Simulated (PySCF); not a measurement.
Coordinates in bohr (charge -1 multiplicity 1):
```
Ac    0.0000    0.0000    0.0000
Cl    3.0243    3.0243    3.0243
Cl   -3.0243    3.0243   -3.0243
Cl    3.0243   -3.0243   -3.0243
Cl   -3.0243   -3.0243    3.0243
```

Level of theory: PySCF, B3LYP, basis Ac Stuttgart RSC 1997 with ECP60, Cl def2-SVP (scalar-relativistic core potentials, no spin–orbit coupling, density fitting).

This geometry of [AcCl4]- is a stationary point at this level.

Task: What is the point group?

Result: Td.

Task: Is it a minimum?

Result: Yes: all harmonic wavenumbers are real.

Task: Which band is strongest in the infrared?

Result: 265 cm⁻¹ (t2), 242 km/mol.

Task: What are the dipole moment and the gap between the highest occupied and lowest empty levels?

Result: 0.00 D about the centre of mass and 5.23 eV.

Task: Give the atomic charges and bond orders.

Result: 
```
     atom  Mulliken  Löwdin  polar tensor  Mayer order to Ac1
      Ac1      0.44   -0.99          2.05                   –
Cl2,3,4,5     -0.36    0.00         -0.76                1.15
```

Stability towards spin polarisation was not tested. This need not be the most stable arrangement of these atoms. The lowest empty level of this anion is unbound, so it and the gap depend on the basis. The basis has no diffuse functions, which an anion would want. No spin–orbit coupling is included, which matters more the heavier the element.

The PySCF run behind this (5 atoms in its input) took 84 s of wall time on 4 threads of Arm Neoverse V2. The host was shared with other jobs, which can slow a run.
